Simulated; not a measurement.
Results of a calculation; reference values are marked as such.
Problem. Excited configurations of the seaborgium ion Sg2+: one electron is placed in a higher orbital outside [Rn] 5f14 6d3. The ground configuration is [Rn] 5f14 6d3 7s1. Code: a radial shooting solver on a logarithmic mesh with Libxc functionals. Model: scalar-relativistic Kohn-Sham, BLYP, spin-polarised, spherical densities, point nucleus; open shells are filled with parallel spins first (spin-orbit coupling, left out, can overturn this in heavy ions). Excitation = E - E(ground); binding = E(ion) - E, where the ion is the core of charge +3; n* = 3/sqrt(2 binding) in atomic units, and the quantum defect is n - n*.

outer orbital  excitation (eV)  binding (eV)     n*  quantum defect  eigenvalue (eV)  <r> (bohr)
6f                      18.153         8.419  3.814           2.186           -6.460       5.102
7p                       9.085        17.486  2.646           4.354          -14.536       3.470
7f                      20.886         5.685  4.641           2.359           -4.657       9.062

Estimate the row for 7d.

Solution. excitation (eV) 16.364; binding (eV) 10.208; n* 3.464; quantum defect 3.536; eigenvalue (eV) -8.408; <r> (bohr) 5.239. The Delta-SCF ionisation energy is 26.572 eV (NIST Atomic Spectra Database: 25.8 eV, semi-empirical). Self-interaction in the functional shifts the binding energies and quantum defects, so they are the method's values and not measured ones. Open shells are spherical and high-spin; term and fine-structure splittings are not resolved. Spin-orbit splitting is averaged out at the scalar-relativistic level.

Timing: 6 timed runs behind this took 0.38 to 0.51 s of wall time each (median 0.4 s), on one thread (processor not recorded).
